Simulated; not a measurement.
Results of a calculation; reference values are marked as such.
Question: Coherent X-ray form factor from a spherical all-electron density. Level of theory: scalar-relativistic Kohn-Sham, PBEsol, spin-polarised, spherical densities, point nucleus (a radial shooting solver on a logarithmic mesh with Libxc functionals).

| sin(theta)/lambda (1/angstrom) | f0 (electrons) |
|---|---|
| 0.05 | 85.805 |
| 0.1 | 82.715 |
| 0.15 | 78.688 |
| 0.2 | 74.424 |
| 0.25 | 70.266 |
| 0.3 | 66.365 |
| 0.4 | 59.484 |
| 0.5 | 53.638 |
| 0.6 | 48.536 |
| 0.8 | 40.177 |
| 1 | 33.847 |
| 1.25 | 27.732 |
| 1.5 | 22.938 |
| 2 | 16.786 |

The species is in the configuration that NIST lists as its ground one. Which atom or ion scatters so?

Answer: The actinium ion Ac2+, [Rn] 7s1. Extrapolating in s^2 from the first two rows gives f0(0) = 86.8, near the electron count 87; among species with that count, the fall with angle is slower the higher Z, and the table is that of Z = 89; from so few rows the species is fixed only to a neighbour or two.

Time and hardware: the calculation behind this needed 0.34 s on one thread of Arm Neoverse V2. The host was shared with other jobs, which can slow a run.
